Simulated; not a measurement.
Cartesian coordinates (Å):
SMILES: [SiH2]=C[SiH2][SiH3]
```xyz
12

Si     1.9648    -0.8679    -0.1619
C      1.2236     0.2989    -1.1530
Si    -0.5084     0.8922    -0.9403
Si    -1.6134    -0.1349     0.8524
H      1.2508    -1.5012     0.9672
H      3.3565    -1.3405    -0.3385
H      1.8081     0.7241    -1.9666
H     -0.5456     2.3671    -0.7109
H     -1.3157     0.6425    -2.1712
H     -2.9986     0.4017     0.9449
H     -1.6971    -1.6106     0.6714
H     -0.9250     0.1287     2.1463
```
Charge 0, multiplicity 1.

The numbers are results of frozen-core CCSD(T)/cc-pVTZ // PBE0-D3(BJ)/def2-TZVP run with an electronic-structure code, not measurements. The restricted HF reference is unstable towards unrestricted orbitals.

```
Quantity                        Value
----------------------  -------------
HF energy               -909.31400 Ha
MP2 correlation energy    -0.54310 Ha
```

**Question.** Estimate the CCSD correlation energy, the (T) correction, the total energy and the T1 diagnostic.

**Answer.** 
```
Item                            Result
-----------------------  -------------
CCSD correlation energy    -0.60897 Ha
(T) correction             -0.02597 Ha
CCSD(T) total energy     -909.94893 Ha
T1 diagnostic                    0.014
```
